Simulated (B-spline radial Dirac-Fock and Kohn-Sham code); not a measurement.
# Electron momentum distribution of Am⁷⁺: Compton profiles

System: americium as Am⁷⁺, configuration 1s2 2s2 2p6 3s2 3p6 3d10 4s2 4p6 4d10 4f14 5s2 5p6 5d10 5f3 6s2 6p5.

These are calculated numbers from a radial B-spline solver; the model is the impulse approximation on configuration-average Dirac-Fock orbitals. pz is in atomic units of momentum; subshell profiles are per electron, for a selection of subshells; open shells are spread over both j values by their weights.

```
  pz  J total  J 3d5/2  J 4d5/2   J 5s1/2   J 6p3/2
   0    8.290   0.0242   0.0576     0.220     0.344
0.13    8.269   0.0242   0.0576     0.219     0.344
0.18    8.250   0.0242   0.0576     0.218     0.344
0.23    8.225   0.0242   0.0576     0.217     0.344
0.31    8.171   0.0242   0.0576     0.214     0.342
0.41    8.078   0.0242   0.0576     0.210     0.339
0.55    7.902   0.0242   0.0576     0.203     0.327
0.73    7.600   0.0242   0.0576     0.191     0.301
0.97    7.100   0.0242   0.0576     0.171     0.244
 1.3    6.373   0.0242   0.0575     0.140     0.151
 1.7    5.644   0.0242   0.0575     0.103    0.0661
 2.3    4.874   0.0242   0.0574    0.0589    0.0267
   3    4.067   0.0242   0.0568    0.0320    0.0246
   4    3.052   0.0242   0.0546    0.0243    0.0125
 5.3    2.320   0.0241   0.0480    0.0220   0.00326
 7.1    1.792   0.0239   0.0337    0.0100   0.00257
 9.4    1.254   0.0230   0.0162   0.00334   0.00112
  13   0.7296   0.0199  0.00399   0.00272  0.000283
  17   0.4478   0.0148  0.00235  0.000971  0.000240
  22   0.2665  0.00883  0.00214  0.000309  8.90e-05
```

J(0) = 8.290. The 6p3/2 subshell gives the largest part, 14 %.

Mean momentum ⟨p⟩ by subshell (a.u.): 1s1/2 119, 2s1/2 42.1, 2p1/2 54.4, 2p3/2 42.9, 3s1/2 20.7, 3p1/2 24.7, 3p3/2 21.2, 3d3/2 25.5, 3d5/2 24.5, 4s1/2 11.1, 4p1/2 12.5, 4p3/2 11.1, 4d3/2 12.5, 4d5/2 12.1, 4f5/2 13.3, 4f7/2 13.1, 5s1/2 5.65, 5p1/2 6.08, 5p3/2 5.43, 5d3/2 5.59, 5d5/2 5.40, 5f5/2 4.71, 5f7/2 4.64, 6s1/2 2.68, 6p1/2 2.80, 6p3/2 2.51.
